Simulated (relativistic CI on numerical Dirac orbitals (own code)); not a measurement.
Hyperfine structure of Ac⁸²⁺, mass number 227

Calculated at this level of theory: Dirac-Coulomb-Breit CI, KLI orbitals optimised for each configuration, model QED, unscaled Slater integrals (own radial code, finite nucleus).

Configuration list (outside the closed core 1s2): 2s²2p³, 2s2p⁴, 2p⁵, 2s²2p²3s, 2p⁴3s, 2s²2p²3p, 2p⁴3p, 2s²2p²3d, 2p⁴3d, 2s2p³3s, 2s2p³3p, 2s2p³3d, 2s²2p²4s, 2s²2p²4p, 2s²2p²4d, 2s²2p²4f. Levels of other configurations are missing.

Nuclear spin I = 3/2, μ = 1.1 μN, Q = 1.74 b (tables of Stone and Pyykkö). The electronic factors are computed for point nuclear moments, without core polarisation or the Bohr-Weisskopf and QED corrections.

| Level | E (10³ cm⁻¹) | A (GHz) | B (GHz) |
| --- | --- | --- | --- |
| 2s²2p³ ²D°5/2 | 27200.9 | 3865 | -10.6 |
| 2s²2p³ ²P°1/2 | 27793.9 | 14760 |  |
| 2s2p⁴ ⁴P5/2 | 30846.2 | 9745 | 415 |
| 2s2p⁴ ²S1/2 | 31976.5 | 44190 |  |
| 2s2p⁴ ²P3/2 | 31987.7 | -7481 | -333 |
| 2s²2p³ ²P°3/2 | 54916.0 | 1151 | -5590 |
| 2s2p⁴ ⁴P3/2 | 58191.1 | 9881 | -4280 |
| 2s2p⁴ ²D5/2 | 58545.5 | 12490 | -5910 |

Levels with J = 0, under 50 % of one LS term, or S terms without an open s electron are left out. Small factors come from cancelling terms and can be off by tens of per cent or more.

At this charge energies of transitions that change n are usually good to better than 1 %, and those within a shell (Δn = 0) to a few per cent.

(1) Give the hyperfine levels of 2s²2p³ ²P°1/2 relative to its centre of gravity.

## Answers

(1) With K = F(F + 1) − I(I + 1) − J(J + 1), E = AK/2: F = 1: -18450, F = 2: 11070 GHz.

LS names give the leading component of a level, which can be under half, so a name can repeat, a term be missing and a line seem to break the LS rules.

The run behind this needed 1 s on one thread (processor not recorded).
